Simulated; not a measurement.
A set of 12 reactions (redistribution), with CCSD(T)/CBS values in kJ/mol:

```csv
reaction,ΔE
`BBC[SiH3]` + `C=NCN[SiH3]` → `C=NBC[SiH3]` + `BCN[SiH3]`,-148.8
`C[SiH2][B](N)[AlH2]` + `[SiH3]B1B[SiH2]1` → `C[SiH2][B]([AlH2])[SiH3]` + `NB1B[SiH2]1`,47.6
`CBO[SiH](O)F` + `F[SiH2]S[SiH2]Cl` → `O[SiH](F)S[SiH2]Cl` + `CBO[SiH2]F`,7.6
`O[SiH2]S[SiH](O)O` + `C[SiH2]F` → `O[SiH3]` + `C[SiH](F)S[SiH](O)O`,0.3
`BC=O` + `F[SiH2]OBS` → `O=CB[SiH2]F` + `OBS`,122.5
`O[B]([GeH3])CCl` + `C[S][AlH2]` → `C[S][GeH3]` + `O[B]([AlH2])CCl`,81.3
`[CH3][Bi]([CH3])[CH3]` + `B[C](=C)[AlH][F]` → `[CH3][Bi]([CH3])[F]` + `B[C](=C)[AlH][CH3]`,121.4
`C[SiH2]CB(F)F` + `[CH3][Al]([CH3])[Cl]` → `C[SiH2][Al]([CH3])[Cl]` + `CCB(F)F`,64.0
`C[O][SnH2][F]` + `[OH][In]([OH])[O][SiH3]` → `C[O][SnH]([F])[O][SiH3]` + `[OH][InH][OH]`,-18.8
`[CH3][GeH]([CH3])[CH3]` + `C[Se]CC#N` → `[CH3][Ge]([CH3])([CH3])[C]#N` + `C[Se]C`,-59.1
`B[Si](C)(F)S` + `CO[CH2][AlH][SiH3]` → `C[Si](F)([SiH3])S` + `[BH2][AlH][CH2]OC`,25.7
`O[SiH](F)[TeH]` + `OC(O)[SiH3]` → `O[SiH](O)F` + `OC([SiH3])[TeH]`,-99.4
```

Isolated molecules relaxed with PBE0-D4/def2-TZVP; ΔE leaves out vibrations. CCSD(T)/CBS adds triple-zeta CCSD(T) − MP2 to the extrapolated MP2 energy (def2 sets, frozen cores). This one scheme is used for every species. DFT in def2-TZVPP. B3LYP here is the variant with VWN-RPA as its local correlation; programs differ in this. Elements past krypton have def2 core potentials. For Bi, Ge, In, Se, Sn, Te outer-core shells are correlated without core-valence functions, which leaves a few kJ/mol of doubt a bond. Scalar relativity is left out up to krypton. One conformer a species, not always the lowest. Close contacts that the SMILES don't draw, and that count in the energies: B···O 1.95 Å in `O=CB[SiH2]F`; Cl···Al 2.60 Å in `O[B]([AlH2])CCl`; S···B 2.10 Å in `B[Si](C)(F)S`.

(1) Give the mean, mean absolute and largest difference (level minus CCSD(T)/CBS, kJ/mol) for: PBE-D4, r2SCAN-D4, PBE0-D4, B3LYP-D4, ωB97M-V, B2PLYP, PBE, r2SCAN, PBE0, MP2/def2-TZVPP, CCSD/def2-TZVPP, CCSD(T)/def2-TZVPP, MP2/def2-QZVPP, SCS-MP2/def2-QZVPP. (An estimate is asked.)

The largest T1 diagnostic in the set is 0.021, for `BC=O` (customary mark 0.02).

CCSD(T)/CBS is a level of theory with its own doubt, and the functionals carry their triple-zeta basis error, so these figures describe this set and don't rank the functionals.

## Answers

(1) The calculation gave: 
```json
{"level": "PBE-D4", "mean": "-3.4", "mean absolute": "10.5", "largest": "-27.6"}
{"level": "r2SCAN-D4", "mean": "-2.2", "mean absolute": "6.0", "largest": "-13.7"}
{"level": "PBE0-D4", "mean": "-2.0", "mean absolute": "8.0", "largest": "19.0"}
{"level": "B3LYP-D4", "mean": "-2.7", "mean absolute": "5.5", "largest": "-19.9"}
{"level": "ωB97M-V", "mean": "-0.4", "mean absolute": "4.7", "largest": "11.7"}
{"level": "B2PLYP", "mean": "-0.2", "mean absolute": "2.6", "largest": "-8.0"}
{"level": "PBE", "mean": "-3.0", "mean absolute": "11.5", "largest": "-29.2"}
{"level": "r2SCAN", "mean": "-2.0", "mean absolute": "5.9", "largest": "-12.9"}
{"level": "PBE0", "mean": "-1.6", "mean absolute": "8.8", "largest": "20.9"}
{"level": "MP2/def2-TZVPP", "mean": "3.4", "mean absolute": "5.4", "largest": "17.2"}
{"level": "CCSD/def2-TZVPP", "mean": "0.6", "mean absolute": "2.9", "largest": "8.9"}
{"level": "CCSD(T)/def2-TZVPP", "mean": "0.9", "mean absolute": "2.3", "largest": "9.1"}
{"level": "MP2/def2-QZVPP", "mean": "2.8", "mean absolute": "5.1", "largest": "11.0"}
{"level": "SCS-MP2/def2-QZVPP", "mean": "1.6", "mean absolute": "3.1", "largest": "9.5"}
```

Wall times of runs on species here (6 to 15 atoms): PBE-D4/def2-TZVPP single point (48 runs), 0.85 to 10 s each on 2 to 4 threads, plus one NVIDIA H100 GPU for 5 of the runs; B3LYP-D4/def2-TZVPP single point (48 runs), 1.1 to 20 s each on 2 to 4 threads, plus one NVIDIA H100 GPU for 5 of the runs; CCSD(T)/def2-QZVPP single point (2 runs), 5.5 to 6.5 s each on one NVIDIA H100 GPU, with 2 threads; wB97M-V/def2-TZVPP single point (48 runs), 2.9 to 36 s each on 2 to 4 threads, plus one NVIDIA H100 GPU for 5 of the runs; PBE0-D4/def2-TZVP relaxation (48 runs), 6 s to 2.7 min each on 2 to 4 threads, plus one NVIDIA H100 GPU for 7 of the runs; CCSD(T)/def2-TZVPP single point (48 runs), 1.9 s to 19 min each on 2 to 4 threads, plus one NVIDIA H100 GPU for 10 of the runs. They ran on various AMD EPYC, Arm Neoverse and Intel Xeon processors (where recorded). Some hosts and some GPUs were shared with other jobs. The program was a development build.
